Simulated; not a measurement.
Q: Spin polarisation of the 7p2 shell in Fl. Start: [Rn] 5f14 6d10 7s2 7p(up 1, down 1); electrons of 7p are moved from spin down to spin up, other shells keep equal spins. All-electron calculation, scalar-relativistic Kohn-Sham, LDA (Slater exchange, Perdew-Wang correlation), spin-polarised, spherical densities, finite nucleus; Fermi nuclear charge, rms radius of each element as measured or else 0.836 A^(1/3) + 0.57 fm. Program: a radial shooting solver on a logarithmic mesh with Libxc functionals. Estimate the energy gained and the exchange splitting at a moment of 2 Bohr magnetons.

A: At moment 2 the spin-polarisation energy is -0.457 eV and the 7p exchange splitting 0.935 eV, that is 0.467 eV per Bohr magneton; E = -I m^2/4 would give I = 0.457 eV.

Timing: of two timed runs behind this, the shorter took 0.49 s of wall time and the longer 0.5 s, on one thread (processor not recorded).
